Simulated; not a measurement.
Gas-phase electronic energies from the program, PBE0-D4/def2-TZVP geometries. CCSD(T)/CBS adds triple-zeta CCSD(T) − MP2 to the extrapolated MP2 energy (def2 sets, frozen cores). For Br outer-core shells are correlated without core-valence functions, which leaves a few kJ/mol of doubt a bond. Scalar relativity is left out up to krypton. Each species was taken in one conformer, which may not be the lowest.

`N[SiH](O)Br` + `NCBCl` → `NC[SiH](O)Br` + `NBCl`  (redistribution)

| species | HF/def2-QZVPP energy (Eh) |
| --- | --- |
| `N[SiH](O)Br` | -2993.27420 |
| `NCBCl` | -579.51869 |
| `NC[SiH](O)Br` | -3032.27793 |
| `NBCl` | -540.53395 |

Q: Work out ΔE.

A: ΔE = (-3032.27793) + (-540.53395) − (-2993.27420) − (-579.51869) = -0.01899 Eh = -0.52 eV. CCSD(T)/CBS gives -0.60 eV.

Largest T1 diagnostic among the species: 0.011.

In def2-TZVPP, CCSD(T) changes the Hartree–Fock value by −0.09 eV (the triples alone add −0.02 eV) and MP2 changes it by −0.08 eV. From PBE to PBE0 (25 % exact exchange), in def2-TZVPP and without D4, ΔE moves by +0.04 eV.

Wall-clock times of runs on species here: PBE0-D4/def2-TZVP vibrational analysis (3 runs), 53 s to 1.7 min each. They ran on 2 to 4 threads of Arm Neoverse V2 or Intel Xeon Platinum 8581C (where recorded). Some shared hosts; development build.
